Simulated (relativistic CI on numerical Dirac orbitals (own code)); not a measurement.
**Slater and spin-orbit integrals, Cf77+**

Method of calculation: Dirac-Coulomb-Breit CI, KLI orbitals optimised for each configuration, model QED, unscaled Slater integrals (own radial code, finite nucleus).

Slater integrals F^k, G^k are unscaled and averaged over j, outside the closed core [Ne]; ζ comes from projecting the Hamiltonian with its Breit term on Σ l·s of the shell.

- 3s²3p⁶3d³: F^2(3d,3d) = 861660, F^4(3d,3d) = 557050, ζ(3d) = 892070 cm⁻¹; <r>(3d) = 0.1187, <r^2>(3d) = 0.0163 (bohr units).
- 3s²3p⁵3d⁴: ζ(3p) = 7.3623e+06, F^2(3d,3d) = 860980, F^4(3d,3d) = 556590, F^2(3p,3d) = 746300, G^1(3p,3d) = 788800, G^3(3p,3d) = 526550, ζ(3d) = 887510 cm⁻¹; <r>(3p) = 0.1304, <r^2>(3p) = 0.01988, <r>(3d) = 0.1188, <r^2>(3d) = 0.01632 (bohr units).
- 3s3p⁶3d⁴: F^2(3d,3d) = 860860, F^4(3d,3d) = 556500, G^2(3s,3d) = 645710, ζ(3d) = 890750 cm⁻¹; <r>(3s) = 0.128, <r^2>(3s) = 0.01887, <r>(3d) = 0.1188, <r^2>(3d) = 0.01633 (bohr units).

(1) Give the Racah parameters of the d shell in 3s²3p⁶3d³.

Averages of the first 10 configurations, taken without configuration mixing, which lowers the lowest level and can move excited configurations by several eV; other configurations of the list can lie among them:

| Configuration | Parity | States | Average energy above the lowest level (eV) |
| --- | --- | --- | --- |
| 3s²3p⁶3d³ | even | 120 | 503.4 |
| 3s²3p⁵3d⁴ | odd | 1260 | 1562.2 |
| 3s3p⁶3d⁴ | even | 420 | 2835.5 |
| 3s²3p⁶3d²4s | even | 90 | 4212.9 |
| 3s²3p⁶3d²4p | odd | 270 | 4704.7 |
| 3s²3p⁶3d²4d | even | 450 | 5129.1 |
| 3s²3p⁵3d³4s | odd | 1440 | 5258.1 |
| 3s²3p⁶3d²4f | odd | 630 | 5362.5 |
| 3s²3p⁵3d³4p | even | 4320 | 5750.4 |
| 3s²3p⁶3d4s4p | odd | 120 | 8459.7 |

Answers

(1) B = F²/49 − 5F⁴/441 = 11269 cm⁻¹ and C = 35F⁴/441 = 44210 cm⁻¹.

Cost: the run behind this needed 1.2 s (wall time) on one thread of Intel Xeon Platinum 8375C (Ice Lake). The host was shared, so the time is rough.
